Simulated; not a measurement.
Task: Coherent X-ray form factor from a spherical all-electron density. Method: Dirac Kohn-Sham, LDA (Slater exchange, VWN5 correlation), spin-unpolarised, spherical densities, point nucleus; computed with a radial shooting solver on a logarithmic mesh with Libxc functionals.

| sin(theta)/lambda (1/angstrom) | f0 (electrons) |
|---|---|
| 0.05 | 72.729 |
| 0.1 | 71.928 |
| 0.15 | 70.636 |
| 0.2 | 68.910 |
| 0.25 | 66.825 |
| 0.3 | 64.464 |
| 0.4 | 59.253 |
| 0.5 | 53.898 |
| 0.6 | 48.838 |
| 0.8 | 40.347 |
| 1 | 33.906 |
| 1.25 | 27.725 |
| 1.5 | 22.952 |
| 2 | 16.895 |

The species is in the configuration that NIST lists as its ground one. Which atom or ion scatters so?

Result: The actinium ion Ac16+, [Xe] 4f14 5d5. Extrapolating in s^2 from the first two rows gives f0(0) = 73.0, near the electron count 73; among species with that count, the fall with angle is slower the higher Z, and the table is that of Z = 89; from so few rows the species is fixed only to a neighbour or two.

The calculation behind this took 0.18 s (wall time) on one thread (processor not recorded).
